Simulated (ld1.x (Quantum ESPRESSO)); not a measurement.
**manganese: TM pseudisation with LDA (PZ), scalar-relativistic reference atom.**

The input file (ld1.x (Quantum ESPRESSO) 7.5):

```
&input
   title='Mn', zed=25., rel=1, dft='PZ', iswitch=3,
   config='[Ar] 3d5 4s0.5 4p0 4f-2',
   nld=4, rlderiv=2.50, eminld=-3.0, emaxld=5.0, deld=0.02
 /
 &inputp
   pseudotype=2, tm=.true., lloc=1,
   nlcc=.true., new_core_ps=.true.,
   file_pseudopw='Mn.UPF', file_wfcaegen='ae.wfc', file_wfcncgen='nc.wfc', file_beta='beta', file_chi='chi'
 /
4
4S  1  0   0.50   0.00  2.25  2.25  0.0
3D  3  2   5.00   0.00  1.40  1.40  0.0
4F  4  3  -2.00   0.30  2.30  2.30  0.0
4P  2  1   0.00   0.00  2.10  2.10  0.0
 &test
   configts(1)='3d5 4s0.5 4p0'
 /
```

Command:

```bash
ld1.x < Mn.in > Mn.out
```

Resulting log (shortened: banner, matrices, multipoles, cross overlaps and the repeated all-electron block are left out):

```
Program LD1 v.7.5
     --------------------------- All-electron run ----------------------------

     Mn
     scalar relativistic calculation

     atomic number is 25.00
     dft =PZ   lsd =0 sic =0 latt =0  beta=0.20 tr2=1.0E-14
     Exchange-correlation= PZ
                           (   1   1   0   0   0   0   0)
     mesh =1187 r(mesh) = 100.09544 a.u. xmin = -7.00 dx = 0.01250
     1 Ry =  13.60569312 eV, c = 137.03599908

     n l     nl                  e(Ry)          e(Ha)          e(eV)
     1 0     1S 1( 2.00)      -472.4295      -236.2148     -6427.7312
     2 0     2S 1( 2.00)       -55.4922       -27.7461      -755.0099
     2 1     2P 1( 6.00)       -47.2303       -23.6151      -642.6010
     3 0     3S 1( 2.00)        -7.2301        -3.6151       -98.3710
     3 1     3P 1( 6.00)        -4.9584        -2.4792       -67.4631
     3 2     3D 1( 5.00)        -1.4548        -0.7274       -19.7938
     4 0     4S 1( 0.50)        -1.1668        -0.5834       -15.8752
     4 1     4P 1( 0.00)        -0.7840        -0.3920       -10.6664

     final scf error:  1.4E-16 reached in  25 iterations

     Etot =   -2311.124931 Ry,   -1155.562465 Ha,  -31444.456574 eV

     Ekin =    2335.553943 Ry,    1167.776971 Ha,   31776.830220 eV
     Encl =   -5499.660327 Ry,   -2749.830164 Ha,  -74826.690696 eV
     Eh   =     951.838420 Ry,     475.919210 Ha,   12950.421447 eV
     Exc  =     -98.856966 Ry,     -49.428483 Ha,   -1345.017545 eV

     normalization and overlap integrals

     s(1S/1S) =  1.000000  <r> =   0.0610  <r2> =    0.0050  r(max) =   0.0400
     s(2S/2S) =  1.000000  <r> =   0.2801  <r2> =    0.0927  r(max) =   0.2331
     s(2P/2P) =  1.000000  <r> =   0.2474  <r2> =    0.0753  r(max) =   0.1885
     s(3S/3S) =  1.000000  <r> =   0.8537  <r2> =    0.8421  r(max) =   0.7361
     s(3P/3P) =  1.000000  <r> =   0.9055  <r2> =    0.9679  r(max) =   0.7547
     s(3D/3D) =  1.000000  <r> =   1.1681  <r2> =    1.7826  r(max) =   0.7547
     s(4S/4S) =  1.000000  <r> =   2.6696  <r2> =    8.0996  r(max) =   2.2959
     s(4P/4P) =  1.000000  <r> =   3.2348  <r2> =   11.9499  r(max) =   2.7694

     ------------------------ End of All-electron run ------------------------

     --------------------- Generating NC pseudopotential ---------------------

      Generating local pot.: lloc=1, matching radius rcloc =   2.1000

      Computing core charge for nlcc:

       r > 1.06 : true rho core
      Core charge pseudized with two Bessel functions
      Integrated core pseudo-charge :  10.41

      Wfc   4S  rcut= 2.239  Using Troullier-Martins method

      Wfc   3D  rcut= 1.393  Using Troullier-Martins method

      Wfc   4F  rcut= 2.296  Using Troullier-Martins method

     ------------------- End of pseudopotential generation -------------------

     Computing logarithmic derivative in   2.49028
     Computing logarithmic derivative in   2.49028
     Computing the partial wave expansion
     R is outside the sphere for l=    0 j= 0.00
       no projector for channel:   1
     R is outside the sphere for l=    2 j= 0.00
     R is outside the sphere for l=    3 j= 0.00

     ---------------------- Testing the pseudopotential ----------------------

     Mn
     scalar relativistic calculation

     atomic number is 25.00   valence charge is  7.00
     dft =PZ   lsd =0 sic =0 latt =0  beta=0.20 tr2=1.0E-14
     mesh =1187 r(mesh) = 100.09544 xmin = -7.00 dx = 0.01250

     n l     nl             e AE (Ry)        e PS (Ry)    De AE-PS (Ry)
     3 2     3D   1( 5.00)       -1.45482       -1.45482        0.00000
     1 0     4S   1( 0.50)       -1.16680       -1.16681        0.00000
     2 1     4P   1( 0.00)       -0.78397       -0.78397       -0.00000

     eps = 5.6E-15  iter =  4

     Etot =   -2311.124931 Ry,   -1155.562465 Ha,  -31444.456574 eV
     Etotps =   -48.099687 Ry,     -24.049844 Ha,    -654.429581 eV

     Ekin =      53.610211 Ry,      26.805106 Ha,     729.404084 eV
     Encl =     -50.578041 Ry,     -25.289020 Ha,    -688.149300 eV
     Ehrt =      21.714052 Ry,      10.857026 Ha,     295.434728 eV
     Ecxc =     -28.722672 Ry,     -14.361336 Ha,    -390.791867 eV
     (Ecc =     -19.153684 Ry,      -9.576842 Ha,    -260.599148 eV)
     Epseu=     -44.123237 Ry,     -22.061619 Ha,    -600.327225 eV

     ---------------------- End of pseudopotential test ----------------------
```

Note: ghost state, extra bound levels that the all-electron valence spectrum of the same l lacks: s at -176.7 eV. A true bound ghost makes a file unfit for plane-wave use.

Generation and configuration tests took about 1.3 s on one core of a shared server CPU.

Transferability test of the new file with ld1.x, input:

```
&input
   title='Mn', zed=25., rel=1, dft='PZ', iswitch=2,
   config='[Ar] 3d5 4s0.5 4p0 4f-2'
 /
 &test
   file_pseudo='Mn.UPF', nconf=10,
   configts(1)='3d5 4s0.5 4p0',
   configts(2)='3d5 4s2 4p0',
   configts(3)='3d5 4s1 4p0',
   configts(4)='3d5 4s0 4p0',
   configts(5)='3d5 4s1 4p1',
   configts(6)='3d6 4s1 4p0',
   configts(7)='3d4 4s2 4p0',
   configts(8)='3d4 4s2 4p1',
   configts(9)='3d5 4s0.5 4p0', lsdts(9)=1,
   configts(10)='3d5 4s2 4p0', lsdts(10)=1
 /
```

```bash
ld1.x < Mn.test.in > Mn.test.out
```

Pseudopotential blocks of its output, shortened (energy terms left out; the distinct warnings before each block abridged to one line each):

```
     ---------------------- Testing the pseudopotential ----------------------

     n l     nl             e AE (Ry)        e PS (Ry)    De AE-PS (Ry)
     3 2     3D   1( 5.00)       -1.45482       -1.45482        0.00000
     1 0     4S   1( 0.50)       -1.16680       -1.16681        0.00000
     2 1     4P   1( 0.00)       -0.78397       -0.78397       -0.00000

     eps = 2.4E-16  iter =  4

     Etot =   -2311.124931 Ry,   -1155.562465 Ha,  -31444.456574 eV
     Etotps =   -48.099687 Ry,     -24.049844 Ha,    -654.429586 eV

     ---------------------- End of pseudopotential test ----------------------

          ---------------------- Testing the pseudopotential ----------------------

     n l     nl             e AE (Ry)        e PS (Ry)    De AE-PS (Ry)
     3 2     3D   1( 5.00)       -0.51502       -0.51894        0.00392
     1 0     4S   1( 2.00)       -0.38878       -0.38727       -0.00151
     2 1     4P   1( 0.00)       -0.10838       -0.10834       -0.00005

     eps = 2.3E-15  iter =  9

     Etot =   -2312.275944 Ry,   -1156.137972 Ha,  -31460.116915 eV
     Etotps =   -49.249174 Ry,     -24.624587 Ha,    -670.069146 eV
     dEtot_ae =      -1.151014 Ry
     dEtot_ps =      -1.149486 Ry,   Delta E=      -0.001527 Ry

     ---------------------- End of pseudopotential test ----------------------

          ---------------------- Testing the pseudopotential ----------------------

     n l     nl             e AE (Ry)        e PS (Ry)    De AE-PS (Ry)
     3 2     3D   1( 5.00)       -1.11813       -1.11918        0.00104
     1 0     4S   1( 1.00)       -0.89453       -0.89357       -0.00096
     2 1     4P   1( 0.00)       -0.54353       -0.54308       -0.00046

     eps = 2.4E-16  iter =  7

     Etot =   -2311.639903 Ry,   -1155.819951 Ha,  -31451.463127 eV
     Etotps =   -48.614440 Ry,     -24.307220 Ha,    -661.433152 eV
     dEtot_ae =      -0.514972 Ry
     dEtot_ps =      -0.514753 Ry,   Delta E=      -0.000219 Ry

     ---------------------- End of pseudopotential test ----------------------

          ---------------------- Testing the pseudopotential ----------------------

     n l     nl             e AE (Ry)        e PS (Ry)    De AE-PS (Ry)
     3 2     3D   1( 5.00)       -1.80947       -1.80873       -0.00074
     1 0     4S   1( 0.00)       -1.43943       -1.44122        0.00179
     2 1     4P   1( 0.00)       -1.02222       -1.02383        0.00160

     eps = 4.5E-17  iter =  7

     Etot =   -2310.472970 Ry,   -1155.236485 Ha,  -31435.586200 eV
     Etotps =   -47.447280 Ry,     -23.723640 Ha,    -645.553130 eV
     dEtot_ae =       0.651960 Ry
     dEtot_ps =       0.652407 Ry,   Delta E=      -0.000447 Ry

     ---------------------- End of pseudopotential test ----------------------

          ---------------------- Testing the pseudopotential ----------------------

     n l     nl             e AE (Ry)        e PS (Ry)    De AE-PS (Ry)
     3 2     3D   1( 5.00)       -0.62916       -0.63379        0.00463
     1 0     4S   1( 1.00)       -0.46210       -0.46129       -0.00081
     2 1     4P   1( 1.00)       -0.16487       -0.16489        0.00002

     eps = 4.4E-15  iter = 11

     Etot =   -2311.987453 Ry,   -1155.993726 Ha,  -31456.191783 eV
     Etotps =   -48.961800 Ry,     -24.480900 Ha,    -666.159227 eV
     dEtot_ae =      -0.862522 Ry
     dEtot_ps =      -0.862113 Ry,   Delta E=      -0.000409 Ry

     ---------------------- End of pseudopotential test ----------------------

          BEWARE! Errors in PS-KS equations
     ---------------------- Testing the pseudopotential ----------------------

     n l     nl             e AE (Ry)        e PS (Ry)    De AE-PS (Ry)
     3 2     3D   1( 6.00)       -0.26518       -0.24018       -0.02500  !
     1 0     4S   1( 1.00)       -0.31900       -0.32562        0.00662  !
     2 1     4P   1( 0.00)       -0.07524       -0.08061        0.00537  !

     eps = 6.0E-15  iter = 19

     Etot =   -2312.305170 Ry,   -1156.152585 Ha,  -31460.514556 eV
     Etotps =   -49.261138 Ry,     -24.630569 Ha,    -670.231925 eV
     dEtot_ae =      -1.180240 Ry
     dEtot_ps =      -1.161450 Ry,   Delta E=      -0.018789 Ry

     ---------------------- End of pseudopotential test ----------------------

          ---------------------- Testing the pseudopotential ----------------------

     n l     nl             e AE (Ry)        e PS (Ry)    De AE-PS (Ry)
     3 2     3D   1( 4.00)       -1.50683       -1.59983        0.09299  !
     1 0     4S   1( 2.00)       -1.01395       -1.01241       -0.00153
     2 1     4P   1( 0.00)       -0.62595       -0.62494       -0.00101

     eps = 1.7E-16  iter = 14

     Etot =   -2311.287555 Ry,   -1155.643777 Ha,  -31446.669192 eV
     Etotps =   -48.217218 Ry,     -24.108609 Ha,    -656.028669 eV
     dEtot_ae =      -0.162624 Ry
     dEtot_ps =      -0.117530 Ry,   Delta E=      -0.045094 Ry

     ---------------------- End of pseudopotential test ----------------------

          ---------------------- Testing the pseudopotential ----------------------

     n l     nl             e AE (Ry)        e PS (Ry)    De AE-PS (Ry)
     3 2     3D   1( 4.00)       -0.97235       -1.06398        0.09163  !
     1 0     4S   1( 2.00)       -0.54006       -0.53844       -0.00162
     2 1     4P   1( 1.00)       -0.20097       -0.19977       -0.00119

     eps = 5.8E-15  iter = 20

     Etot =   -2311.693859 Ry,   -1155.846929 Ha,  -31452.197240 eV
     Etotps =   -48.622186 Ry,     -24.311093 Ha,    -661.538548 eV
     dEtot_ae =      -0.568928 Ry
     dEtot_ps =      -0.522499 Ry,   Delta E=      -0.046429 Ry

     ---------------------- End of pseudopotential test ----------------------

          ---------------------- Testing the pseudopotential ----------------------

     n l     nl             e AE (Ry)        e PS (Ry)    De AE-PS (Ry)
     3 2     3D   1( 5.00)       -1.55477       -1.55803        0.00326
     1 0     4S   1( 0.50)       -1.21448       -1.21481        0.00033
     2 1     4P   1( 0.00)       -0.81797       -0.81817        0.00020
     3 2     3D   2( 0.00)       -1.22480       -1.22112       -0.00367
     1 0     4S   2( 0.00)       -1.04142       -1.04162        0.00020
     2 1     4P   2( 0.00)       -0.68756       -0.68795        0.00039

     eps = 3.4E-15  iter =  7

     Etot =   -2311.549309 Ry,   -1155.774655 Ha,  -31450.230543 eV
     Etotps =   -48.531585 Ry,     -24.265792 Ha,    -660.305851 eV
     dEtot_ae =      -0.424379 Ry
     dEtot_ps =      -0.431898 Ry,   Delta E=       0.007519 Ry

     ---------------------- End of pseudopotential test ----------------------

          ---------------------- Testing the pseudopotential ----------------------

     n l     nl             e AE (Ry)        e PS (Ry)    De AE-PS (Ry)
     3 2     3D   1( 5.00)       -0.60666       -0.61133        0.00467
     1 0     4S   1( 1.00)       -0.41688       -0.41533       -0.00156
     2 1     4P   1( 0.00)       -0.12129       -0.12089       -0.00040
     3 2     3D   2( 0.00)       -0.31114       -0.30820       -0.00294
     1 0     4S   2( 1.00)       -0.34425       -0.34380       -0.00045
     2 1     4P   2( 0.00)       -0.09306       -0.09409        0.00104

     eps = 2.1E-15  iter = 16

     Etot =   -2312.647418 Ry,   -1156.323709 Ha,  -31465.171075 eV
     Etotps =   -49.629204 Ry,     -24.814602 Ha,    -675.239720 eV
     dEtot_ae =      -1.522488 Ry
     dEtot_ps =      -1.529517 Ry,   Delta E=       0.007029 Ry

     ---------------------- End of pseudopotential test ----------------------
```
